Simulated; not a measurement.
Program: an electronic-structure code. Geometries: PBE0-D4/def2-TZVP. ΔE: electronic, gas phase. CCSD(T)/CBS is the MP2 limit (def2-TZVPP, def2-QZVPP) plus CCSD(T) − MP2 in def2-TZVPP, frozen cores. Functionals use def2-TZVPP. HSE06 is defined as in plane-wave codes. Elements past krypton have def2 core potentials. For Ge, Hf outer-core shells are correlated without core-valence functions, which leaves a few kJ/mol of doubt a bond. Scalar relativity is left out up to krypton. One conformer a species, not always the lowest.

`CC[N](C)[Hf]([OH])([OH])[OH]` + `O=C=[N][Ge]([Cl])([Cl])[Cl]` → `O=C=[N][Hf]([OH])([OH])[OH]` + `CC[N](C)[Ge]([Cl])([Cl])[Cl]`  (redistribution)

`CC[N](C)[Hf]([OH])([OH])[OH]`:

Z-matrix (Å, degrees):
```
Hf
C 1 3.120
O 1 1.944 2 122.9
O 1 1.947 2 112.7 3 -133.0
N 1 2.035 2 21.8 3 -45.4
O 1 1.938 2 85.6 3 117.2
C 1 3.020 2 46.6 3 -46.0
H 2 1.098 1 123.9 3 -33.0
H 2 1.101 1 124.3 3 120.0
H 2 1.093 1 78.8 3 -136.0
H 3 0.951 1 152.8 2 -164.7
H 4 0.952 1 147.6 2 17.3
H 6 0.951 1 156.2 2 174.5
C 7 1.522 1 121.1 2 90.1
H 7 1.098 1 73.4 2 -168.2
H 7 1.102 1 127.0 2 -70.8
H 14 1.092 7 110.2 1 18.9
H 14 1.092 7 111.6 1 -101.4
H 14 1.093 7 110.6 1 138.8
```

`O=C=[N][Ge]([Cl])([Cl])[Cl]`:

```xyz
7

O    -2.337    0.749    1.693
C    -1.435    0.208    1.208
N    -0.508   -0.425    0.762
Ge    0.712   -0.192   -0.541
Cl    1.993    1.423   -0.051
Cl   -0.254    0.211   -2.383
Cl    1.828   -1.975   -0.687
```

`O=C=[N][Hf]([OH])([OH])[OH]`:

```xyz
10

O     2.807    1.260   -2.473
C     1.976    0.887   -1.741
N     1.124    0.506   -0.990
Hf   -0.342   -0.153    0.301
O     0.325   -1.676    1.261
O    -0.770    1.266    1.521
O    -1.891   -0.639   -0.724
H     0.617   -2.226    1.981
H    -1.264    1.942    1.973
H    -2.582   -1.167   -1.110
```

`CC[N](C)[Ge]([Cl])([Cl])[Cl]`:

Cartesian coordinates in Å:
```
C -0.340 0.396 2.057
C 0.542 0.402 0.821
N -0.156 -0.085 -0.362
C -0.377 -1.518 -0.391
Ge 0.167 0.748 -1.925
Cl -1.252 0.111 -3.376
Cl 0.005 2.852 -1.648
Cl 2.115 0.377 -2.748
H -1.228 1.009 1.894
H 0.210 0.799 2.910
H -0.663 -0.613 2.322
H 1.447 -0.198 1.001
H 0.877 1.426 0.635
H 0.560 -2.087 -0.313
H -1.026 -1.813 0.437
H -0.881 -1.807 -1.314
```

```csv
level,ΔE (kJ/mol)
PBE-D4,-68.8
ωB97M-V,-74.7
PBE,-67.6
revPBE,-65.3
r2SCAN,-71.5
HSE06,-71.0
HF/def2-QZVPP,-80.9
CCSD/CBS(def2),-76.5
```

Task: What does CCSD(T)/CBS give? (An estimate is asked.)

Result: Computed: -74.8 kJ/mol. The listed levels differ from it by 6.0, 0.1, 7.2, 9.5, 3.3, 3.8, -6.1, -1.7 kJ/mol.

Largest T1 diagnostic among the species: 0.016.

Leaving LDA and LC-ωPBE aside and taking each functional with its dispersion term where it has one, the values, not all of them listed here, spread over 9.6 kJ/mol, from BHLYP-D4 to revPBE-D4. LDA lies −5.3 kJ/mol from PBE without D4. From PBE to PBE0 (25 % exact exchange), in def2-TZVPP and without D4, ΔE moves by −3.6 kJ/mol.

CCSD(T)/CBS has its own doubt, a few kJ/mol and more with outer-core shells, so smaller differences from it don't rank the levels.

Wall-clock times of runs on species here (7 to 19 atoms): revPBE-D4/def2-TZVPP single point (4 runs), 2 to 3.2 s each on 4 threads, plus one NVIDIA H100 GPU for 2 of the runs; LC-wPBE/def2-TZVPP single point (4 runs), 2.9 to 4.1 s each on 4 threads, plus one NVIDIA H100 GPU for 2 of the runs; BHLYP-D4/def2-TZVPP single point (4 runs), 2.3 to 7.5 s each on 4 threads, plus one NVIDIA H100 GPU for 2 of the runs; wB97M-V/def2-TZVPP single point (4 runs), 3.6 to 20 s each on 4 threads, plus one NVIDIA H100 GPU for 2 of the runs; CCSD(T)/def2-TZVPP single point (4 runs), 6.5 s to 8.4 min each on 2 to 4 threads, plus one NVIDIA H100 GPU for 3 of the runs; PBE0-D4/def2-TZVP vibrational analysis (3 runs), 99 s to 4.3 min each on 4 threads, plus one NVIDIA H100 GPU for one of the runs. They ran on various AMD EPYC and Arm Neoverse processors. The hosts and some GPUs were shared, and the program was a development build.
